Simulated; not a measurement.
Computed with an electronic-structure code on PBE0-D4/def2-TZVP structures; ΔE is electronic, products minus reactants. CCSD(T)/CBS is the MP2 limit (def2-TZVPP, def2-QZVPP) plus CCSD(T) − MP2 in def2-TZVPP, frozen cores. This one scheme is used for every species. DFT in def2-TZVPP. Each species was taken in one conformer, which may not be the lowest.

Reaction (ligand exchange at the Si–O bond): `O[Si]1(O[SiH3])CO1` + `C#CO` → `C#CO[SiH3]` + `O[Si]1(O)CO1`

Is it downhill or uphill in electronic energy at CCSD(T)/CBS, and by how much? (An estimate is asked.)

The calculation gave: Uphill: ΔE = +0.13 eV.

What do these levels give: PBE-D4, B2PLYP, PBE, PBE0, SCS-MP2/def2-QZVPP, MP2/CBS(def2)? (Best estimate.)

The calculation gave: PBE-D4 0.11, B2PLYP 0.11, PBE 0.09, PBE0 0.12, SCS-MP2/def2-QZVPP 0.12, MP2/CBS(def2) 0.10 eV.

Largest T1 diagnostic among the species: 0.013.

In def2-TZVPP, CCSD(T) changes the Hartree–Fock value by −0.04 eV (the triples alone add −0.01 eV) and MP2 changes it by −0.07 eV.

Wall times of runs on species here: PBE0-D4/def2-TZVP vibrational analysis (3 runs), 10 s to 3 min each. They ran on 2 to 4 threads of Arm Neoverse V1 or Arm Neoverse V2. Shared hosts; development build.
